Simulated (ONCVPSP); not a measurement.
**An odd input for ONCVPSP 4.0.1 (U (Z = 92))**

Command:

```bash
oncvpsp.x < U.dat > U.out
```

Input:

```
# ATOM AND REFERENCE CONFIGURATION
# atsym  z   nc   nv     iexc    psfile
  U 92.00   13    5        4      upf
#
#   n    l    f
    1    0    2.00
    2    0    2.00
    2    1    6.00
    3    0    2.00
    3    1    6.00
    3    2   10.00
    4    0    2.00
    4    1    6.00
    4    2   10.00
    4    3   14.00
    5    0    2.00
    5    1    6.00
    5    2   10.00
    5    3    3.00
    6    0    2.00
    6    1    6.00
    6    2    1.00
    7    0   15.00
#
# PSEUDOPOTENTIAL AND OPTIMIZATION
# lmax
    3
#
#   l,   rc,      ep,       ncon, nbas, qcut
    0    2.65    0.00    4    7    5.60
    1    2.40    0.00    5    9    5.20
    2    2.95    0.00    3    6    3.90
    3    1.70    0.00    4    9   10.80
#
# LOCAL POTENTIAL
# lloc, lpopt,  rc(5),   dvloc0
    4    5    1.10    0.00
#
# VANDERBILT-KLEINMAN-BYLANDER PROJECTORs
# l, nproj, debl
    0    2    0.90
    1    2    1.50
    2    2    2.80
    3    1    2.80
#
# MODEL CORE CHARGE
# icmod, fcfact, rcfact
    3    1.50    1.75
#
# LOG DERIVATIVE ANALYSIS
# epsh1, epsh2, depsh
   -3.00    5.00    0.02
#
# OUTPUT GRID
# rlmax, drl
    6.00    0.01
#
# TEST CONFIGURATIONS
# ncnf
    4
# nvcnf
#   n    l    f
    5
    5    3    3.00
    6    0    2.00
    6    1    6.00
    6    2    1.00
    7    0    1.00
#
    5
    5    3    3.00
    6    0    2.00
    6    1    6.00
    6    2    1.00
    7    0    0.00
#
    5
    5    3    3.00
    6    0    2.00
    6    1    6.00
    6    2    0.00
    7    0    0.00
#
    5
    5    3    3.00
    6    0    2.00
    6    1    6.00
    6    2    1.50
    7    0    1.50
#
```

This is an input that runs to its end, with one change: occupation of the last valence shell set to 15.00. The unchanged file is no sound one. Note: ghosts flagged at negative energy: s at -272.5 eV, p at -77.9 eV; GHOST(+) flagged for d at 52.8 eV. A true bound ghost makes a file unfit for plane-wave use.

Task: How does the run end?

Result: The program refuses the input: "test_data: reference configuration is negative ion".

```
ONCVPSP  (Optimized Norm-Conservinng Vanderbilt PSeudopotential)
scalar-relativistic version 4.0.1

test_data: reference configuration is negative ion
ERROR: test_data found   1 ERROR; stopping
```
